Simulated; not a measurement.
Exchange energies: the exact (Fock) value of the Kohn-Sham orbitals and density-functional approximations, as 100 (|E| - |E exact|)/|E exact|, negative where the magnitude is too small. Species: Ra [Rn] 7s2; Lu+ [Xe] 4f14 6s2; Ba2+ [Xe]; Rb+ [Kr]; Ru3+ [Kr] 4d5. Method: non-relativistic Kohn-Sham, PBE, spin-polarised, spherical densities, point nucleus; computed with a radial shooting solver on a logarithmic mesh with Libxc functionals. Every spin shell is full or empty, so the densities are truly spherical. Functionals are evaluated on that one density, not self-consistently.

| functional | Ra | Lu+ | Ba2+ | Rb+ | Ru3+ |
|---|---|---|---|---|---|
| exact (hartree) | -401.304 | -282.260 | -188.849 | -97.7161 | -128.350 |
| LDA | -3.69 | -3.81 | -4.66 | -5.48 | -5.18 |
| PBEsol | -1.77 | -1.67 | -2.20 | -2.51 | -2.41 |
| revPBE | -0.30 | -0.02 | -0.31 | -0.25 | -0.31 |
| WC | -0.64 | -0.43 | -0.83 | -0.97 | -0.95 |
| B86b | -0.05 | +0.25 | -0.03 | +0.05 | -0.03 |
| APBE | +0.19 | +0.51 | +0.27 | +0.40 | +0.30 |
| revTPSS | -0.93 | -0.69 | -0.94 | -0.82 | -0.92 |
| Tao-Mo | -0.87 | -0.61 | -0.84 | -0.69 | -0.80 |
| MVS | +0.02 | +0.21 | +0.05 | +0.05 | +0.04 |

Run times: 5 timed runs behind this took 0.28 to 0.5 s of wall time each (median 0.34 s), on one thread (processor not recorded).
